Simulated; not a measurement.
Ca II, 19 electrons, occupied as [Ne] 3s1.5 3p6 4s1 5s0.5 (fractional occupations, a model configuration).

Calculated with a radial shooting solver on a logarithmic mesh with Libxc functionals: non-relativistic Kohn-Sham, r2SCAN, spin-polarised, spherical densities, point nucleus; open shells are filled with parallel spins first; meta-GGA in the generalised Kohn-Sham scheme.

Energy parts (hartree):
part                       energy
total                  -676.30965
kinetic                 675.66773
electron-nucleus      -1592.21642
Hartree                 275.77639
exchange-correlation    -35.53735

Orbitals (lengths in bohr, moments of r in powers of bohr; <r^-3> diverges for s and p1/2; r(90%) holds 90 % of the orbital's charge):
\begin{tabular}{lrrrrrr}
orbital & occ. & eigenvalue (hartree) & r(90%) & <r^4> & <r^-3> & <1/r> \\ \hline
1s up & 1 & -145.5537 & 0.138 & 0.0001663 & - & 19.53 \\
1s down & 1 & -145.5445 & 0.138 & 0.0001664 & - & 19.53 \\
2s up & 1 & -15.86891 & 0.568 & 0.04437 & - & 4.026 \\
2s down & 1 & -15.86225 & 0.568 & 0.04429 & - & 4.024 \\
2p up & 3 & -12.98609 & 0.540 & 0.03689 & 183.6 & 3.939 \\
2p down & 3 & -12.97743 & 0.540 & 0.03681 & 183.5 & 3.939 \\
3s up & 1 & -2.26699 & 1.71 & 3.654 & - & 1.215 \\
3s down & 0.5 & -2.22575 & 1.72 & 3.732 & - & 1.207 \\
3p up & 3 & -1.53763 & 1.90 & 5.639 & 19.96 & 1.098 \\
3p down & 3 & -1.49930 & 1.90 & 5.578 & 19.73 & 1.093 \\
4s up & 1 & -0.42879 & 4.84 & 237.8 & - & 0.3891 \\
4p up & 0 & -0.29032 & 5.90 & 513.7 & 2.047 & 0.3289 \\
4f up & 0 & -0.06809 & 13.2 & 13080 & 0.002689 & 0.1199 \\
5s up & 0.5 & -0.14878 & 10.8 & 6080 & - & 0.1607 \\
\end{tabular}

The highest occupied level is 5s up at -4.048 eV. The configuration is held as typed, so some empty levels lie below it. The electron density at the nucleus is 5311 e/bohr^3. The spin density at the nucleus is 17.22 e/bohr^3 (1s 0.31, 2s 0.21, 3s 13.39, 4s 3.03, 5s 0.27), a Fermi contact field of 903 T. Summed over all electrons, <r^2> = 60.39 bohr^2, which gives a Langevin (diamagnetic) susceptibility term of -47.8 x 10^-6 cm^3/mol. Virial ratio -V/T = 2.00095. Spin moment in Bohr magnetons: 2. The density falls to 0.001 e/bohr^3 at r = 4.19 bohr.

The calculation behind this took 0.22 s on one thread (processor not recorded).
